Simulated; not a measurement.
Reactions of `O[SiH2]C[SiH2]F`.

Calculated with an electronic-structure code (gas phase, PBE0-D4/def2-TZVP geometries, no zero-point term in ΔE). CBS: MP2 limit from def2 TZ/QZ plus the TZ coupled-cluster correction, frozen cores. This one scheme is used for every species. DFT in def2-TZVPP. def2 core potentials past Kr. For Te outer-core shells are correlated without core-valence functions, which leaves a few kJ/mol of doubt a bond. Each species was taken in one conformer, which may not be the lowest.

```tsv
reaction	PBE-D4 (eV)	ωB97M-V (eV)	ωB97X-V (eV)	PBE0-D4 (eV)	CCSD(T)/CBS(def2) (eV)
`O[SiH2]C[SiH2]F` + H₂O → `OC[SiH2]O` + `F[SiH3]`	1.28	1.33	1.26	1.34	1.39
`O[SiH2]C[SiH2]F` → `C[SiH](F)[SiH2]O`	0.10	0.31	0.23	0.16	0.28
`O[SiH2]C[SiH2]F` + H–F → `F[SiH2]C[SiH2]F` + H₂O	-0.45	-0.47	-0.48	-0.44	-0.47
`O[SiH2]C[SiH2]F` → `C[SiH2]O[SiH2]F`	-1.13	-1.25	-1.26	-1.18	-1.27
`O[SiH2]C[SiH2]F` + CH₃SH → `CSC[SiH2]O` + `F[SiH3]`	0.54	0.61	0.59	0.58	0.58
`O[SiH2]C[SiH2]F` → `FC([SiH3])O[SiH3]`	3.08	3.24	3.14	3.20	3.36
`O[SiH2]C[SiH2]F` + H₂Te → `F[SiH2]C[TeH]` + `O[SiH3]`	0.48	0.52	0.51	0.51	0.42
`O[SiH2]C[SiH2]F` + H₂ → `F[SiH2]C[SiH3]` + H₂O	0.67	0.75	0.73	0.66	0.72
`O[SiH2]C[SiH2]F` → `C[SiH2]O` + `F[SiH]`	2.17	2.14	2.30	2.32	2.23
`O[SiH2]C[SiH2]F` + HCl → `F[SiH2]Cl` + `C[SiH2]O`	-0.93	-0.96	-0.96	-0.94	-0.95
```

Largest T1 diagnostic: 0.015, for `F[SiH]`.

Wall times of runs on species here (2 to 13 atoms): PBE-D4/def2-TZVPP single point (20 runs), 0.1 to 7 s each; CCSD(T)/def2-TZVPP single point (20 runs), 0.1 s to 7.3 min each. They ran on 2 to 4 threads of various AMD EPYC, Arm Neoverse and Intel Xeon processors (where recorded). Some hosts were shared, and the program was a development build.
